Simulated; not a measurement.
Results of a calculation; reference values are marked as such.
Species: Tl+. Configuration: [Xe] 4f14 5d10 6s1.5 6p0.5 (fractional occupations, a model configuration).

Code: a radial shooting solver on a logarithmic mesh with Libxc functionals. Model: scalar-relativistic Kohn-Sham, LDA (Slater exchange, Perdew-Wang correlation), spin-unpolarised, spherical densities, finite nucleus; Fermi nuclear charge, rms radius 5.4759 fm.

Energy parts (eV):
part                       energy
total                  -550469.72
kinetic                 619439.32
electron-nucleus      -1372033.43
Hartree                 212113.62
exchange-correlation     -9989.23

Orbitals (lengths in bohr, moments of r in powers of bohr; r(max) is where P^2 peaks):
1s: occ. 2; eigenvalue (eV) -85521.45; r(max) 0.01004
2s: occ. 2; eigenvalue (eV) -15236.60; r(max) 0.05819
2p: occ. 6; eigenvalue (eV) -13116.88; r(max) 0.04834
3s: occ. 2; eigenvalue (eV) -3642.933; r(max) 0.1641
3p: occ. 6; eigenvalue (eV) -3032.527; r(max) 0.1639
3d: occ. 10; eigenvalue (eV) -2397.465; r(max) 0.1334
4s: occ. 2; eigenvalue (eV) -818.7505; r(max) 0.3691
4p: occ. 6; eigenvalue (eV) -618.4970; r(max) 0.3891
4d: occ. 10; eigenvalue (eV) -383.2656; r(max) 0.3955
4f: occ. 14; eigenvalue (eV) -122.7676; r(max) 0.3574
5s: occ. 2; eigenvalue (eV) -139.5465; r(max) 0.8070
5p: occ. 6; eigenvalue (eV) -84.6234; r(max) 0.9034
5d: occ. 10; eigenvalue (eV) -23.8945; r(max) 1.115
6s: occ. 1.5; eigenvalue (eV) -17.3222; r(max) 2.035
6p: occ. 0.5; eigenvalue (eV) -8.9560; r(max) 2.663

The highest occupied level is 6p at -8.956 eV. The density falls to 0.001 e/bohr^3 at r = 4.10 bohr. The electron density at the nucleus is 2.708e+06 e/bohr^3 (large components only).

Cost: the run behind this took 0.13 s of wall time on one thread (processor not recorded).
